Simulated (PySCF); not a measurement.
Correlation energy of Mt⁹¹⁺ (meitnerium, charge +91)

Starting occupation: [Ar]. All numbers are calculated (PySCF 2.14, X2C-1e with screened-nucleus spin-orbit coupling, Gaussian nucleus, in an even-tempered Gaussian basis (16 s from 15 bohr⁻², ratio 2.6; 15 p from 20 bohr⁻², ratio 2.6; 5 d from 20 bohr⁻², ratio 2.8; 3 f from 290 bohr⁻², ratio 2.8)). Frozen: [Ne]; 8 electrons correlated; the 56 highest virtual spinors left out.

MP2 pair energies summed by pair of shells (mhartree):

```csv
pair,energy,share (%)
3p3/2-3p3/2,-212.55,46.8
3p1/2-3p3/2,-139.24,30.6
3p1/2-3p1/2,-35.28,7.8
3p3/2-3s1/2,-31.67,7.0
3p1/2-3s1/2,-20.61,4.5
3s1/2-3s1/2,-15.15,3.3
```

Total MP2 correlation energy: -454.49 mhartree.

The virtual space was cut to 54 spinors, which keep -436.01 of the -454.49 mhartree of MP2 correlation.

```tsv
level	correlation energy (mhartree)
CCSD	-462.40
(T)	-0.49
CCSD(T)	-462.89
```

Diagnostics: T1 = 5.8e-05, largest double amplitude 0.021.

Task: Is a single reference adequate?

Result: Yes: T1 lies below 0.03 and no double amplitude reaches 0.07.

The coupled-cluster values are those of the cut space; adding the MP2 remainder, -18.48 mhartree, estimates the full space.

At this charge the one-electron X2C treatment keeps the bare 1/r₁₂, with no two-electron picture change or Breit term. The effect here is smaller than on the frozen 1s shell.
